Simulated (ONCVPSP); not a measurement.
# Tl (Z = 81) ONCV: all-electron and pseudo phase curves

```
Element                 : thallium
Generator               : ONCVPSP 4.0.1
Type                    : optimised norm-conserving Vanderbilt (ONCV)
Functional              : LDA (Perdew-Zunger)
Relativity              : fully relativistic
Frozen core             : [Kr] 4d10 4f14
Valence charge          : 21
Reference configuration : 5s2 5p6 5d10 6s2 6p1
Partial waves           : 5s+6s: rc 1.65 bohr, ncon 4, nbas 9, qcut 8.8 1/bohr, 2 projectors; 5p+6p: rc 1.60 bohr, ncon 5, nbas 10, qcut 9.1 1/bohr, 2 projectors; 5d: rc 2.10 bohr, ncon 5, nbas 10, qcut 7.7 1/bohr, 2 projectors, debl 1.9 Ha
Local potential         : polynomial inside 1.05 bohr (lpopt 4, dvloc0 2 Ha)
Core correction         : Teter function fitted to the true core (icmod 2), fcfact 0.2
```

Open shells are filled in proportion to 2j + 1.

The phase is arctan(r·R′/R) of the radial function R(r), unwrapped; energies in Ha, scanned from -6 to 5 Ha. A pole is an energy at which the radial function vanishes at the test radius. The pseudo phase is shifted by a multiple of π to meet the all-electron one at the reference energy, and phase errors are pseudo minus all-electron; the curves can meet again beyond the range given. Levels narrower than the energy grid can be missing from the lists of poles.

| channel | radius (bohr) | reference energy (Ha) | poles, all-electron | poles, pseudo | unbroken range about the reference energy with phases within 0.05 rad | phase error 1 Ha above the reference energy (rad) |
| --- | --- | --- | --- | --- | --- | --- |
| s | 1.67 | -0.36 | -4.64, 4.91 | -4.64, 4.78 | the whole range | -0.000 |
| p3/2 | 1.62 | -0.08 | -2.04 | -2.04 | the whole range | -0.000 |
| p1/2 | 1.62 | -0.12 | -3.00 | -3.00 | the whole range | -0.000 |
| d5/2 | 2.13 | -0.54 | -0.21, 4.83 | -0.21, 4.86 | the whole range | +0.000 |
| d3/2 | 2.13 | -0.62 | -0.33, 4.67 | -0.33, 4.67 | the whole range | -0.000 |

Phases in the d3/2 channel:

| E (Ha) | all-electron | pseudo |
| --- | --- | --- |
| -5.96 | 1.411 | 1.411 |
| -5.68 | 1.406 | 1.406 |
| -5.40 | 1.401 | 1.401 |
| -5.12 | 1.395 | 1.395 |
| -4.84 | 1.389 | 1.389 |
| -4.56 | 1.382 | 1.382 |
| -4.28 | 1.374 | 1.374 |
| -4.00 | 1.365 | 1.365 |
| -3.72 | 1.355 | 1.355 |
| -3.44 | 1.343 | 1.343 |
| -3.16 | 1.329 | 1.329 |
| -2.88 | 1.312 | 1.312 |
| -2.60 | 1.290 | 1.290 |
| -2.32 | 1.262 | 1.262 |
| -2.04 | 1.224 | 1.224 |
| -1.76 | 1.166 | 1.166 |
| -1.48 | 1.063 | 1.063 |
| -1.20 | 0.820 | 0.821 |
| -0.92 | -0.092 | -0.092 |
| -0.64 | -1.234 | -1.234 |
| -0.36 | -1.552 | -1.552 |
| -0.08 | -1.694 | -1.694 |
| 0.20 | -1.797 | -1.797 |
| 0.48 | -1.903 | -1.903 |
| 0.76 | -2.042 | -2.042 |
| 1.04 | -2.266 | -2.266 |
| 1.32 | -2.691 | -2.691 |
| 1.60 | -3.372 | -3.371 |
| 1.88 | -3.925 | -3.925 |
| 2.16 | -4.214 | -4.214 |
| 2.44 | -4.370 | -4.370 |
| 2.72 | -4.465 | -4.465 |
| 3.00 | -4.530 | -4.530 |
| 3.28 | -4.577 | -4.577 |
| 3.56 | -4.613 | -4.613 |
| 3.84 | -4.643 | -4.644 |
| 4.12 | -4.669 | -4.669 |
| 4.40 | -4.692 | -4.692 |
| 4.68 | -4.713 | -4.713 |
| 4.96 | -4.733 | -4.734 |

The ONCVPSP run behind this took 6.8 s of wall time on one thread (processor not recorded).
